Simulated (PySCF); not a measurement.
## Computed structure and properties of Dy(Cp)2(NH2)

System: Dy(Cp)2(NH2) (singlet in the valence; each metal's 4f electrons, 9 of them, lie in its core potential, out of spins and levels); start: template (C2). Method: PySCF 2.14.0, RKS r2SCAN, Dy lcecp-1-SVP with ECP55, C def2-SVP, H def2-SVP, N def2-SVP; non-relativistic Hamiltonian with scalar-relativistic core potentials where named; density fitting; no spin-orbit coupling.

Input of the relaxation:

```python
mol = gto.M(atom='''
Dy    -0.00000    -0.00000    -0.31128
C      2.01810    -1.21000     0.71592
C      2.54010    -0.37390    -0.30968
C      2.34070     0.97890     0.08202
C      1.69550     0.97890     1.34972
C      1.49610    -0.37390     1.74152
H      2.06270    -2.30000     0.73852
H      3.05490    -0.71070    -1.21088
H      2.67590     1.86070    -0.46628
H      1.44950     1.86070     1.94342
H      1.07050    -0.71070     2.68802
C     -2.01810     1.21000     0.71592
C     -2.54010     0.37390    -0.30968
C     -2.34070    -0.97890     0.08202
C     -1.69550    -0.97890     1.34972
C     -1.49610     0.37390     1.74152
H     -2.06270     2.30000     0.73852
H     -3.05490     0.71070    -1.21088
H     -2.67590    -1.86070    -0.46628
H     -1.44950    -1.86070     1.94342
H     -1.07050     0.71070     2.68802
N     -0.00000    -0.00000    -2.56798
H     -0.00000    -0.83000    -3.15798
H     -0.00000     0.83000    -3.15798''',
    basis={'Dy': 'lcecp-1-SVP', 'C': 'def2-SVP', 'H': 'def2-SVP', 'N': 'def2-SVP'},
    ecp={'Dy': 'lcecp-1-SVP'},
    charge=0, spin=0)
mf = dft.RKS(mol, xc='R2SCAN')
mf.grids.atom_grid = (50, 194)  # f atoms: unpruned, at least (60, 302)
mf = mf.density_fit()  # fitting sets: Dy AutoAux, C def2-universal-JKFIT, H def2-universal-JKFIT, N def2-universal-JKFIT
mf.conv_tol = 1e-08; mf.max_cycle = 55
mf.kernel(dm0)  # dm0: converged density of the start geometry
# quasi-Newton relaxation in Cartesian coordinates to a largest gradient under 0.00045 Eh/bohr, steps kept in the point group
```

Run from Python with OMP_NUM_THREADS=4; the lines above give its settings. Where DIIS fails, smearing, a level shift and second-order steps follow.
It took 19 min on 4 threads of Arm Neoverse N1, with other jobs on the host, from the converged density of the start.

Course of the relaxation:

```json
{"step": "0", "energy above end (eV)": "0.7190", "largest force component within the symmetry (eV/Å)": "2.295"}
{"step": "1", "energy above end (eV)": "0.5566", "largest force component within the symmetry (eV/Å)": "1.708"}
{"step": "2", "energy above end (eV)": "0.4190", "largest force component within the symmetry (eV/Å)": "0.656"}
{"step": "3", "energy above end (eV)": "0.3911", "largest force component within the symmetry (eV/Å)": "0.285"}
{"step": "4", "energy above end (eV)": "0.3704", "largest force component within the symmetry (eV/Å)": "0.120"}
{"step": "5", "energy above end (eV)": "0.3629", "largest force component within the symmetry (eV/Å)": "0.099"}
{"step": "6", "energy above end (eV)": "0.3593", "largest force component within the symmetry (eV/Å)": "0.109"}
{"step": "7", "energy above end (eV)": "0.3536", "largest force component within the symmetry (eV/Å)": "0.239"}
{"step": "22", "energy above end (eV)": "0.0019", "largest force component within the symmetry (eV/Å)": "0.105"}
{"step": "23", "energy above end (eV)": "0.0010", "largest force component within the symmetry (eV/Å)": "0.079"}
{"step": "24", "energy above end (eV)": "0.0005", "largest force component within the symmetry (eV/Å)": "0.045"}
{"step": "25", "energy above end (eV)": "0.0002", "largest force component within the symmetry (eV/Å)": "0.043"}
{"step": "26", "energy above end (eV)": "0.0001", "largest force component within the symmetry (eV/Å)": "0.023"}
{"step": "27", "energy above end (eV)": "0.0000", "largest force component within the symmetry (eV/Å)": "0.011"}
```
(The steps between are left out.)

Relaxed geometry (C2):

```xyz
24

Dy    0.0000    0.0000   -0.2097
C     2.2351   -1.1742    0.6999
C     2.6616   -0.3369   -0.3682
C     2.4695    1.0111    0.0293
C     1.9264    1.0096    1.3460
C     1.7910   -0.3417    1.7622
H     2.2806   -2.2659    0.7159
H     3.0714   -0.6730   -1.3221
H     2.7151    1.8941   -0.5647
H     1.6909    1.8912    1.9467
H     1.4163   -0.6806    2.7301
C    -2.2351    1.1742    0.6999
C    -2.6616    0.3369   -0.3682
C    -2.4695   -1.0111    0.0293
C    -1.9264   -1.0096    1.3460
C    -1.7910    0.3417    1.7622
H    -2.2806    2.2659    0.7159
H    -3.0714    0.6730   -1.3221
H    -2.7151   -1.8941   -0.5647
H    -1.6909   -1.8912    1.9467
H    -1.4163    0.6806    2.7301
N     0.0000    0.0000   -2.3850
H    -0.8125   -0.0184   -3.0031
H     0.8125    0.0184   -3.0031
```

```
      contact      Å
  Dy1–C5 (Cp)  2.674
 Dy1–C15 (Cp)  2.674
Dy1–N22 (NH2)  2.175
```

On the finer grid (75, 302):

```
HOMO                                                          : -5.29 eV
LUMO                                                          : -1.71 eV
Dipole about the centre of mass                               : 0.33 D
Set of Mulliken populations of Dy1 outside the core potential : s 2.29, p 6.40, d 1.49, f 0.05
D3(BJ) dispersion energy (not in the energies)                : -0.230 eV
```

| atom | Mulliken (e) | Löwdin (e) | spin (e) |
| --- | --- | --- | --- |
| Dy1 | 0.77 | 0.29 | 0.00 |
| C2 | -0.14 | -0.07 | 0.00 |
| C3 | -0.08 | -0.06 | 0.00 |
| C4 | -0.11 | -0.06 | 0.00 |
| C5 | -0.12 | -0.07 | 0.00 |
| C6 | -0.08 | -0.06 | 0.00 |
| H7 | 0.05 | 0.05 | 0.00 |
| H8 | 0.04 | 0.05 | 0.00 |
| H9 | 0.05 | 0.05 | 0.00 |
| H10 | 0.05 | 0.05 | 0.00 |
| H11 | 0.05 | 0.05 | 0.00 |
| C12 | -0.14 | -0.07 | 0.00 |
| C13 | -0.08 | -0.06 | 0.00 |
| C14 | -0.11 | -0.06 | 0.00 |
| C15 | -0.12 | -0.07 | 0.00 |
| C16 | -0.08 | -0.06 | 0.00 |
| H17 | 0.05 | 0.05 | 0.00 |
| H18 | 0.04 | 0.05 | 0.00 |
| H19 | 0.05 | 0.05 | 0.00 |
| H20 | 0.05 | 0.05 | 0.00 |
| H21 | 0.05 | 0.05 | 0.00 |
| N22 | -0.47 | -0.27 | 0.00 |
| H23 | 0.14 | 0.07 | 0.00 |
| H24 | 0.14 | 0.07 | 0.00 |

The 4f levels lie in the core potential and are missing. Their spin isn't counted.

No frequency check is given here. The steps kept the symmetry C2 of the start, so a lower state may lie off it.

Taking off one Cp (charge -1, singlet; the rest: singlet) in vacuum, both parts rigid, costs 8.30 eV; the small basis without counterpoise inflates it. Most of it is the attraction of opposite charges; other ways to part are cheaper, and one spin state was tried for the rest.

Rigid scan of Cp along the line from its metal, all other atoms held (where the atom bridges, its other bond changes as well):

| distance to the ring centre (Å) | energy (eV) |
| --- | --- |
| 2.10 | 0.711 |
| 2.20 | 0.282 |
| 2.30 | 0.062 |
| 2.40 | 0.000 |
| 2.50 | 0.049 |
| 2.60 | 0.173 |
| 2.80 | 0.564 |
| 3.10 | 1.287 |
| 3.50 | 2.236 |
| 4.00 | 3.218 |

Taking off one NH2 (charge -1, singlet; the rest: singlet) in vacuum, both parts rigid, costs 10.36 eV; the small basis without counterpoise inflates it. Most of it is the attraction of opposite charges; other ways to part are cheaper, and one spin state was tried for the rest.

Rigid scan of NH2 along the line from its metal, all other atoms held (where the atom bridges, its other bond changes as well):

```
distance to N22 (Å)  energy (eV)
               1.88        1.030
               1.98        0.397
               2.08        0.087
               2.18        0.000
               2.28        0.066
               2.38        0.233
               2.58        0.736
               2.88        1.626
               3.28        2.722
               3.78        3.760
```

One start shape was tried, so this needn't be the lowest isomer.

An lcecp potential fixes the number of 4f electrons, so in runs with it no electron can move into or out of that shell.
